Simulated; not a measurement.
Results of a calculation; reference values are marked as such.
Neutral lithium, configuration [He] 2s1.

Level of theory: Dirac Kohn-Sham, PBE, spin-unpolarised, spherical densities, point nucleus (a radial shooting solver on a logarithmic mesh with Libxc functionals).

Energy parts (eV):
total: -202.785
kinetic: 201.483
electron-nucleus: -465.364
Hartree: 109.724
exchange-correlation: -48.627

Orbitals (lengths in bohr, moments of r in powers of bohr):
orbital  occ.  eigenvalue (eV)   <r^4>
1s1/2       2         -51.8544  0.6027
2s1/2       1          -2.8742   615.2
2p1/2       0          -1.0899    2062
2p3/2       0          -1.0898    2063

The highest occupied level is 2s1/2 at -2.874 eV. Summed over all electrons, <r^2> = 19.13 bohr^2, which gives a Langevin (diamagnetic) susceptibility term of -15.2 x 10^-6 cm^3/mol.

Timing: the run behind this took 0.06 s of wall time on one thread (processor not recorded).
